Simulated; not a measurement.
Ionisation ladder of europium, from Eu I to Eu XXII. Each ion is in the ground configuration listed by NIST, and IE = E(next ion) - E(this ion). Method: non-relativistic Kohn-Sham, LDA (Slater exchange, Perdew-Wang correlation), spin-unpolarised, spherical densities, point nucleus; relativity is left out, which matters for an element this heavy; computed with a radial shooting solver on a logarithmic mesh with Libxc functionals.

| species | configuration | E (hartree) | IE, Delta-SCF (eV) | IE, NIST (eV) | kind | error (eV) |
|---|---|---|---|---|---|---|
| Eu I | [Xe] 4f7 6s2 | -10419.6847 | 5.842 | 5.670 | exp. | +0.172 |
| Eu II | [Xe] 4f7 6s1 | -10419.4700 | 10.736 | 11.24 | semi-emp. | -0.504 |
| Eu III | [Xe] 4f7 | -10419.0755 | 28.223 | 24.84 | semi-emp. | +3.383 |
| Eu IV | [Xe] 4f6 | -10418.0383 | 47.477 | 42.9 | semi-emp. | +4.537 |
| Eu V | [Xe] 4f5 | -10416.2936 | 72.218 | - |  | - |
| Eu VI | [Kr] 4d10 4f5 5s2 5p5 | -10413.6396 | 86.668 | 89 | theory | -2.332 |
| Eu VII | [Kr] 4d10 4f5 5s2 5p4 | -10410.4546 | 101.59 | 105 | theory | -3.4 |
| Eu VIII | [Kr] 4d10 4f5 5s2 5p3 | -10406.7211 | 116.95 | 120 | theory | -3.0 |
| Eu IX | [Kr] 4d10 4f5 5s2 5p2 | -10402.4231 | 132.70 | 144 | theory | -11.3 |
| Eu X | [Kr] 4d10 4f5 5s2 5p1 | -10397.5466 | 148.77 | 161 | theory | -12.2 |
| Eu XI | [Kr] 4d10 4f5 5s2 | -10392.0795 | 177.78 | 183 | theory | -5.2 |
| Eu XII | [Kr] 4d10 4f4 5s2 | -10385.5462 | 206.59 | 213 | theory | -6.4 |
| Eu XIII | [Kr] 4d10 4f3 5s2 | -10377.9543 | 236.89 | 243 | theory | -6.1 |
| Eu XIV | [Kr] 4d10 4f2 5s2 | -10369.2486 | 251.21 | 263 | theory | -11.8 |
| Eu XV | [Kr] 4d10 4f2 5s1 | -10360.0168 | 269.87 | 281 | theory | -11.1 |
| Eu XVI | [Kr] 4d10 4f2 | -10350.0992 | 315.20 | 311 | theory | +4.2 |
| Eu XVII | [Kr] 4d10 4f1 | -10338.5158 | 349.65 | 344.4 | semi-emp. | +5.3 |
| Eu XVIII | [Kr] 4d10 | -10325.6662 | 524.14 | 518 | theory | +6.1 |
| Eu XIX | [Kr] 4d9 | -10306.4045 | 560.93 | 553 | theory | +7.9 |
| Eu XX | [Kr] 4d8 | -10285.7908 | 598.38 | 590 | theory | +8.4 |
| Eu XXI | [Kr] 4d7 | -10263.8007 | 636.48 | 630 | theory | +6.5 |
| Eu XXII | [Kr] 4d6 | -10240.4104 | 675.22 | 667 | theory | +8.2 |

Reference values: NIST Atomic Spectra Database (exp. = measured, semi-emp. = semi-empirical, theory = theoretical value adopted there). Errors are taken from the NIST values before rounding. The ionisation energy per charge of the ion left behind rises most, in proportion, at Eu III ([Xe] 4f7), from 5.368 to 9.408 eV. Against the entries that are not theoretical the mean signed error is +4.9 % and the largest +13.6 %. Relativity is left out here, which matters for elements this heavy. Spin polarisation and multiplet splitting are left out, so open shells lie too high by an amount that depends on their filling.

Beside tabulated values, note that spin-unpolarised runs miss the spin-polarisation part of the exchange energy of open shells. No tabulated value is given for the 4+ ions of Nd, Pm and Eu to Yb, where it belongs to another shell than the one emptied here.

Time and hardware: 23 timed runs behind this needed 0.1 to 0.17 s of wall time each (median 0.13 s), on one thread (processor not recorded).
